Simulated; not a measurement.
`C[SiH2]CF` + `[CH3][AlH][I]` → `C[SiH](I)CF` + `[CH3][AlH2]`  (redistribution)

Calculated with an electronic-structure code (gas phase, PBE0-D4/def2-TZVP geometries, no zero-point term in ΔE). CCSD(T)/CBS is the MP2 limit (def2-TZVPP, def2-QZVPP) plus CCSD(T) − MP2 in def2-TZVPP, frozen cores. This one scheme is used for every species. DFT in def2-TZVPP. def2 core potentials past Kr. For I outer-core shells are correlated without core-valence functions, which leaves a few kJ/mol of doubt a bond. One conformer a species, not always the lowest.

`C[SiH2]CF`:

Cartesian coordinates in Å:
```
C -1.554 -0.048 0.290
Si 0.210 -0.655 0.327
C 1.347 0.547 -0.599
F 1.244 1.824 -0.049
H -2.209 -0.709 0.861
H -1.930 0.002 -0.734
H -1.617 0.953 0.725
H 0.693 -0.788 1.728
H 0.345 -1.977 -0.349
H 1.077 0.615 -1.659
H 2.396 0.237 -0.544
```

`[CH3][AlH][I]`:

Z-matrix (Å, degrees):
```
C
Al 1 1.940
H 1 1.091 2 112.7
H 1 1.095 2 110.3 3 121.2
H 1 1.095 2 110.3 3 -121.2
I 2 2.483 1 119.5 3 0.2
H 2 1.580 1 124.3 3 -179.8
```

`C[SiH](I)CF`:

Z-matrix (Å, degrees):
```
C
Si 1 1.857
H 1 1.094 2 109.2
H 1 1.091 2 111.0 3 -119.7
H 1 1.092 2 110.9 3 119.6
I 2 2.451 1 110.7 3 -175.8
C 2 1.891 1 111.6 3 -59.0
H 2 1.483 1 111.8 3 64.6
F 7 1.394 2 109.0 1 58.2
H 7 1.094 2 111.6 1 178.1
H 7 1.095 2 111.2 1 -61.2
```

`[CH3][AlH2]`:

```xyz
7

C     0.370   -0.160   -0.799
Al   -0.463    0.199    0.928
H     0.446    0.734   -1.423
H     1.393   -0.525   -0.645
H    -0.156   -0.935   -1.364
H    -0.346    1.635    1.600
H    -1.244   -0.948    1.704
```

```tsv
species	r2SCAN-D4 energy (Eh)
`C[SiH2]CF`	-469.72209
`[CH3][AlH][I]`	-580.79750
`C[SiH](I)CF`	-767.00248
`[CH3][AlH2]`	-283.49008
```

Task: Work out ΔE.

Result: ΔE = (-767.00248) + (-283.49008) − (-469.72209) − (-580.79750) = 0.02703 Eh = +0.74 eV. CCSD(T)/CBS gives +0.71 eV.

Largest T1 diagnostic among the species: 0.011.

The D4 term adds −0.06 eV with B3LYP and −0.03 eV with PBE0; it sums over pairs of atoms, weighted by their polarisabilities, and B3LYP, whose exchange is more repulsive, gets the larger term. In def2-TZVPP, CCSD(T) changes the Hartree–Fock value by −0.08 eV (the triples alone add −0.01 eV) and MP2 changes it by −0.10 eV.

B3LYP here is the variant with VWN-RPA as its local correlation; programs differ in this.

Wall times of runs on species here (7 to 11 atoms): PBE0-D4/def2-TZVPP single point (4 runs), 1.2 to 5.5 s each on 2 threads; r2SCAN-D4/def2-TZVPP single point (4 runs), 2.3 to 7.5 s each on 2 threads; MP2/def2-QZVPP single point (3 runs), 2.8 to 37 s each on 2 threads, plus one NVIDIA H100 GPU for one of the runs; CCSD(T)/def2-TZVPP single point (4 runs), 3.5 s to 8.8 min each on 2 threads, plus one NVIDIA H100 GPU for one of the runs; PBE0-D4/def2-TZVP vibrational analysis (3 runs), 36 s to 3.1 min each on 2 threads; CCSD(T)/def2-QZVPP single point, 6.2 min on 2 threads. They ran on AMD EPYC 7R13 or Arm Neoverse V1 (where recorded). Some hosts and some GPUs were shared, and the program was a development build.
